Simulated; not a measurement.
Consider the redistribution: `O[SiH]1C[SiH2]O1` + `OB[SiH3]` → `C1[SiH2]O[SiH2]1` + `OB(O)[SiH3]`.

Isolated molecules relaxed with PBE0-D4/def2-TZVP; ΔE leaves out vibrations. CCSD(T)/CBS is the MP2 limit (def2-TZVPP, def2-QZVPP) plus CCSD(T) − MP2 in def2-TZVPP, frozen cores. DFT in def2-TZVPP. B3LYP here is the variant with VWN-RPA as its local correlation; programs differ in this. Each species was taken in one conformer, which may not be the lowest.

`O[SiH]1C[SiH2]O1`:

Cartesian coordinates in Å:
```
O 0.719 1.956 -1.142
Si 0.693 0.882 0.087
C -0.960 0.103 0.559
Si -0.082 -1.481 0.061
O 1.303 -0.617 -0.327
H 0.372 1.688 -1.995
H 1.459 1.534 1.168
H -1.814 0.398 -0.052
H -1.230 0.188 1.613
H 0.167 -2.458 1.151
H -0.627 -2.193 -1.124
```

`OB[SiH3]`:

```xyz
8

O    -1.076    0.987   -1.109
B    -0.750   -0.119   -0.405
Si    0.973   -0.148    0.662
H    -1.910    0.911   -1.583
H    -1.493   -1.068   -0.424
H     1.831   -1.276    0.197
H     0.667   -0.400    2.100
H     1.759    1.113    0.563
```

`C1[SiH2]O[SiH2]1`:

Z-matrix (Å, degrees):
```
Si
O 1 1.676
Si 1 2.482 2 42.2
C 1 1.887 2 91.1 3 -0.0
H 1 1.485 2 111.8 3 118.5
H 1 1.485 2 111.8 3 -118.5
H 3 1.485 1 125.0 2 84.5
H 3 1.485 1 125.0 2 -84.5
H 4 1.090 1 115.8 2 114.9
H 4 1.090 1 115.8 2 -114.9
```

`OB(O)[SiH3]`:

Z-matrix (Å, degrees):
```
Si
B 1 2.033
H 1 1.490 2 110.5
H 1 1.490 2 110.3 3 118.7
H 1 1.487 2 111.8 3 -120.8
O 2 1.364 1 117.3 3 -56.7
O 2 1.363 1 118.6 3 123.5
H 6 0.963 2 116.0 1 -179.8
H 7 0.963 2 115.8 1 179.8
```

Is it downhill or uphill in electronic energy at CCSD(T)/CBS, and by how much? (An estimate is asked.)

The program gave: Downhill: ΔE = -8.5 kJ/mol.

What do these levels give: r2SCAN-D4, PBE0-D4, r2SCAN, B3LYP, MP2/def2-TZVPP, MP2/def2-QZVPP? (Best estimate.)

The program gave: r2SCAN-D4 -11.3, PBE0-D4 -14.3, r2SCAN -11.5, B3LYP -12.8, MP2/def2-TZVPP -9.2, MP2/def2-QZVPP -8.0 kJ/mol.

Largest T1 diagnostic among the species: 0.014.

Wall-clock times of runs on species here (8 to 11 atoms): PBE0-D4/def2-TZVPP single point (4 runs), 1.9 to 4.7 s each on 2 to 4 threads; r2SCAN-D4/def2-TZVPP single point (4 runs), 3.8 to 8 s each on 2 to 4 threads; MP2/def2-QZVPP single point (4 runs), 11 to 30 s each on 2 to 4 threads; PBE0-D4/def2-TZVP relaxation (4 runs), 19 to 26 s each on 2 to 4 threads; CCSD(T)/def2-TZVPP single point (4 runs), 23 s to 2 min each on 2 to 4 threads; PBE0-D4/def2-TZVP vibrational analysis (3 runs), 57 s to 1.8 min each on 2 threads. They ran on Arm Neoverse V1 or Arm Neoverse V2. The hosts were shared with other jobs. The program was a development build.
